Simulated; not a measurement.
```yaml
crystal:
  periodic: [false, false, false]
  atoms:
    - {symbol: Xx, position_ang: [-0.063874, 0.000254, -0.044670]}
    - {symbol: S, position_ang: [-0.039485, -0.018069, 1.937375]}
    - {symbol: S, position_ang: [1.806674, 0.010919, -0.700695]}
    - {symbol: F, position_ang: [-0.855052, 1.394663, -0.583101]}
    - {symbol: F, position_ang: [-0.848263, -1.387768, -0.608919]}
basis:
  gaussian: {orbitals: def2-mTZVP}
magnetization: {spin_polarized: true, initial_magnetization: 0}
hamiltonian: {xc: {name: BLYP}, dispersion: d3bjatm}
accuracy: high
output: {forces: true}
```

```sh
$ dft run in.yaml --threads 4 --pin off --events-out ev --progress --plain --max-ram 3916MiB
```

Task: Predict how the program answers.

Result: The input was rejected before any iteration. An element symbol is wrong.
```
Error: YAML parse error: error: line 4 column 16: `Xx` is not an element symbol (H … Og, case-exact)
 --> <input>:4:16
2 |   periodic: [false, false, false]
3 |   atoms:
4 |     - {symbol: Xx, position_ang: [-0.063874, 0.000254, -0.044670]}
5 |     - {symbol: S, position_ang: [-0.039485, -0.018069, 1.937375]}
6 |     - {symbol: S, position_ang: [1.806674, 0.010919, -0.700695]}
```

Cost: the run behind this (5 atoms in its input) lasted 0.05 s of wall time on 4 threads of Arm Neoverse V1. The host was shared with other jobs. The program was a development build.
